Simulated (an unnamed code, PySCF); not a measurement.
Energy difference R1 → P1, each structure at its B3LYP-D3(BJ)/def2-TZVP stationary point, reached from a drawn start; harmonic modes at that level show minima.
R1, FH7OSiSn (SMILES F.[SiH3][O][SnH3]) (charge 0, multiplicity 1, Z-matrix in Å and degrees):
```
O
Si 1 1.6482
H 2 1.4781 1 108.03
H 2 1.4835 3 109.85 1 -120.56
H 2 1.4835 3 109.85 4 -118.88
H 1 1.6263 2 124.37 3 0.11
F 6 0.9524 1 164.60 2 179.71
Sn 1 2.0118 6 103.12 7 -0.07
H 8 1.6992 1 104.43 6 -60.48
H 8 1.6992 9 115.06 1 -113.88
H 8 1.7080 9 113.64 10 -133.45
```
P1, FH7OSiSn (SMILES O[SiH3].[F][SnH3]) (charge 0, multiplicity 1):
```xyz
11

F     -0.0761    -0.8848    -1.8241
Sn    -1.8856    -0.4720    -1.1704
H     -2.1003     1.1785    -1.5103
H     -1.8495    -0.8939     0.4758
H     -2.8470    -1.5088    -2.1251
Si     1.5918     0.4518     1.3991
O      0.8637     0.8692    -0.0192
H      3.0478     0.2234     1.2292
H      0.9969    -0.7818     1.9744
H      1.3695     1.5800     2.3272
H      0.8888     0.2382    -0.7566
```

P less R. No zero-point or thermal terms; no spin–orbit coupling. One arrangement of each flexible species, with no search for the lowest. No counterpoise correction.

The values were computed with the unnamed code (Gaussian basis) for Hartree–Fock, density functionals and correlated methods; PySCF for the D3/D4 terms. No computed number here is a measurement. Elements past Kr take the def2 small-core potentials, without spin–orbit coupling.

### Question
One of these levels gives -0.195 eV for the reaction energy. Which?
A) revPBE/def2-TZVPPD
B) PBE-D4/def2-TZVPPD
C) B97M-V/def2-TZVPPD
D) HF/def2-TZVPPD

### Answer
D, HF/def2-TZVPPD. The others give -0.118 (PBE-D4/def2-TZVPPD), -0.158 (revPBE/def2-TZVPPD), -0.217 (B97M-V/def2-TZVPPD)

The unnamed code is a program for electronic structure.
